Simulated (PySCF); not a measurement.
Isomers of C5H10F3NSi, mass 169.053 u with the commonest isotopes. Theory: PBE0/pcSseg-1 in PySCF (dipole) on a GFN2-xTB geometry, gas phase. One conformer each, none proved a minimum here; rigid rotors.

Question: Order these by rotational constant B, smallest first.
A. `[F:1][C:2]([F:3])([F:4])[C@H:5]1[CH2:6][CH2:7][N:8]([SiH3:9])[CH2:10]1` with C2–C5–C6–C7 130°, C5–C6–C7–N8 -32°, C6–C7–N8–Si9 -106°, C7–N8–C10–C5 -36°
B. `[F:1][C:2]([F:3])([F:4])[CH2:5][C@@H:6]1[CH2:7][NH:8][SiH2:9][CH2:10]1` with C2–C5–C6–C7 -64°, C5–C6–C7–N8 -164°, C6–C7–N8–Si9 30°, C7–N8–Si9–C10 -8°, N8–Si9–C10–C6 -16°
C. `[CH3:1][CH:2]([CH3:3])[SiH2:4]/[N:5]=[CH:6]\[C:7]([F:8])([F:9])[F:10]` with C1–C2–Si4–N5 61°, C2–Si4–N5–C6 112°
D. `[F:1][C:2]([F:3])([F:4])[C@@H:5]1[CH2:6][CH2:7][CH2:8][N:9]1[SiH3:10]` with C2–C5–C6–C7 -127°, C5–C6–C7–C8 27°, C6–C7–C8–N9 -39°, C7–C8–N9–Si10 -159°
E. `[CH2:1]=[CH:2][N:3]([SiH3:4])[C@H:5]([CH3:6])[C:7]([F:8])([F:9])[F:10]` with C1–C2–N3–Si4 -169°, C2–N3–C5–C6 -92°
F. `[CH3:1][C@@H:2]1[CH2:3][NH:4][Si@H:5]([C:6]([F:7])([F:8])[F:9])[CH2:10]1` with C1–C2–C3–N4 -78°, C2–C3–N4–Si5 -38°, C3–N4–Si5–C6 138°, N4–Si5–C10–C2 8°
G. `[CH3:1][C@@H:2]1[CH2:3][C@@H:4]([C:5]([F:6])([F:7])[F:8])[NH:9][SiH2:10]1` with C1–C2–C3–C4 -155°, C2–C3–C4–C5 -82°, C3–C4–N9–Si10 -31°, C4–N9–Si10–C2 11°

Answer: B (548.5 MHz), C (610.4 MHz), F (749.5 MHz), A (797.0 MHz), G (836.9 MHz), E (933.2 MHz), D (1127 MHz).

Question: Order these by rotational constant C, largest first.
A. `[F:1][C:2]([F:3])([F:4])[CH2:5][C@@H:6]1[CH2:7][NH:8][SiH2:9][CH2:10]1` with C2–C5–C6–C7 -64°, C5–C6–C7–N8 -164°, C6–C7–N8–Si9 30°, C7–N8–Si9–C10 -8°, N8–Si9–C10–C6 -16°
B. `[CH3:1][C@@H:2]1[CH2:3][NH:4][Si@H:5]([C:6]([F:7])([F:8])[F:9])[CH2:10]1` with C1–C2–C3–N4 -78°, C2–C3–N4–Si5 -38°, C3–N4–Si5–C6 138°, N4–Si5–C10–C2 8°
C. `[CH2:1]=[CH:2][N:3]([SiH3:4])[C@H:5]([CH3:6])[C:7]([F:8])([F:9])[F:10]` with C1–C2–N3–Si4 -169°, C2–N3–C5–C6 -92°
D. `[CH3:1][CH:2]([CH3:3])[SiH2:4]/[N:5]=[CH:6]\[C:7]([F:8])([F:9])[F:10]` with C1–C2–Si4–N5 61°, C2–Si4–N5–C6 112°

Answer: C (759.4 MHz), B (711.4 MHz), D (576.9 MHz), A (512.1 MHz).

Question: Order these by dipole moment, smallest first.
A. `[CH3:1][C@@H:2]1[CH2:3][NH:4][Si@H:5]([C:6]([F:7])([F:8])[F:9])[CH2:10]1` with C1–C2–C3–N4 -78°, C2–C3–N4–Si5 -38°, C3–N4–Si5–C6 138°, N4–Si5–C10–C2 8°
B. `[CH3:1][CH:2]([CH3:3])[SiH2:4]/[N:5]=[CH:6]\[C:7]([F:8])([F:9])[F:10]` with C1–C2–Si4–N5 61°, C2–Si4–N5–C6 112°
C. `[F:1][C:2]([F:3])([F:4])[C@H:5]1[CH2:6][CH2:7][N:8]([SiH3:9])[CH2:10]1` with C2–C5–C6–C7 130°, C5–C6–C7–N8 -32°, C6–C7–N8–Si9 -106°, C7–N8–C10–C5 -36°
D. `[F:1][C:2]([F:3])([F:4])[C@@H:5]1[CH2:6][CH2:7][CH2:8][N:9]1[SiH3:10]` with C2–C5–C6–C7 -127°, C5–C6–C7–C8 27°, C6–C7–C8–N9 -39°, C7–C8–N9–Si10 -159°
E. `[CH3:1][C@@H:2]1[CH2:3][C@@H:4]([C:5]([F:6])([F:7])[F:8])[NH:9][SiH2:10]1` with C1–C2–C3–C4 -155°, C2–C3–C4–C5 -82°, C3–C4–N9–Si10 -31°, C4–N9–Si10–C2 11°

Answer: B (1.10 D), E (1.67 D), C (2.16 D), D (2.40 D), A (3.46 D).

```
                           SMILES  point group  Ia (u·Å²)  Ib (u·Å²)  Ic (u·Å²)      κ  μa (D)  μb (D)  μc (D)
     C[C@@H]1CN[Si@H](C(F)(F)F)C1           C1     255.61     674.27     710.42  -0.94    3.20    1.25    0.42
      FC(F)(F)[C@H]1CCN([SiH3])C1           C1     263.23     634.14     716.07  -0.85    0.97    1.86    0.52
C[C@@H]1C[C@@H](C(F)(F)F)N[SiH2]1           C1     257.49     603.86     702.36  -0.81    1.37    0.00    0.95
         CC(C)[SiH2]/N=C\C(F)(F)F           C1     230.10     827.98     876.01  -0.96    0.99    0.24    0.40
       FC(F)(F)C[C@@H]1CN[SiH2]C1           C1     178.09     921.32     986.94  -0.97    1.78    0.54    0.88
     C=CN([SiH3])[C@H](C)C(F)(F)F           C1     339.85     541.53     665.48  -0.52    1.14    0.13    1.05
       FC(F)(F)[C@@H]1CCCN1[SiH3]           C1     357.68     448.47     669.81   0.13    1.59    1.69    0.61
```

Cost: 7 timed runs behind this (PBE0/pcSseg-1 NMR shielding; inputs of 20 atoms) took 36 s to 1.8 min of wall time each (median 67 s), on one thread of various Arm Neoverse and Intel Xeon processors (where recorded). Some hosts were shared with other jobs, which can slow a run.
